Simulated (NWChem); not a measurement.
|  | SMILES | formula | geometry optimised at |
|---|---|---|---|
| A | C[Te]Cl | CH3ClTe | PBE0/def2-SVP |
| B | FB(S)S | BH2S2F | PBE0/def2-SVP |
| C | C[Se]Cl | CH3ClSe | PBE0/def2-SVP |
| D | [OH][Pb][Cl] | PbHOCl, singlet | PBE0/def2-SVP |

Task: Rank by vertical ionisation energy (ΔSCF), lowest first, as NWChem gives it at B3LYP/def2-SVP; def2 core potentials past Kr. Flexible species stand in one conformer each, which need not be the lowest.

Result: A (8.31 eV), C (8.80 eV), D (9.62 eV), B (9.84 eV)
